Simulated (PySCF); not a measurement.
Match the calculated data to a structure.

All candidates are C4H8FNSi2.

- Dipole: 5.16 D [wB97X-D/def2-SVPD]
- Polarisability: 104.2 au [wB97X-D/def2-SVPD]
- UV, strongest line: among the 6 lowest singlet transitions: S5 at 7.70 eV (161 nm, f = 0.163) [TDDFT wB97X-D/def2-SVPD]
- UV, first state: lowest singlet excitation: 6.73 eV (184 nm, f = 0.070) [TDDFT wB97X-D/def2-SVPD]
- Rotational structure: rotational constants A, B, C: 2.404, 1.106, 0.891 GHz [PBE0-D3(BJ)/def2-SVP]

Electronic properties: PySCF, gas phase, density fitting. Levels stand in brackets. Geometry: PBE0-D3(BJ)/def2-SVP, one conformer, isolated molecule.

Task: Which candidate is it?
A. `N#C[Si@@H]1[SiH2]CC[C@H]1F`
B. `N#C[C@@H]1[SiH2][SiH2]C[C@@H]1F`
C. `N#C[C@@H]1C[SiH2][SiH2][C@H]1F`

Result: B. It is `N#C[C@@H]1[SiH2][SiH2]C[C@@H]1F`. Numbering: `[N:1]#[C:2][C@@H:3]1[SiH2:4][SiH2:5][CH2:6][C@@H:7]1[F:8]`. Its formula, C4H8FNSi2, gives 3 degrees of unsaturation: 1 ring and 2 π bonds in the structure found. The optimised geometry has point group C1 and is an asymmetric top.

The others, at the same levels:
- `N#C[Si@@H]1[SiH2]CC[C@H]1F` fails: its computed lowest singlet excitation is 6.13 eV (202 nm, f = 0.010) (against 6.73 eV), strongest line among the 6 lowest singlet transitions is S6 at 7.47 eV (166 nm, f = 0.138) (against S5 at 7.70 eV) and rotational constant A is 1.815 GHz (against 2.404 GHz).
- `N#C[C@@H]1C[SiH2][SiH2][C@H]1F` fails: its computed lowest singlet excitation is 6.49 eV (191 nm, f = 0.016) (against 6.73 eV), static isotropic polarisability is 102.3 au (against 104.2 au) and rotational constant A is 1.579 GHz (against 2.404 GHz).

Wall times with 16 atoms in the input: PBE0-D3(BJ)/def2-SVP geometry optimisation (3 runs), 58 to 74 s each; TDDFT wB97X-D/def2-SVPD (3 runs), 40 to 88 s each. They ran on one thread of Intel Xeon 6975P-C (where recorded). The times give a sense of scale, and aren't a controlled comparison. Some hosts were shared with other jobs, which can slow a run.
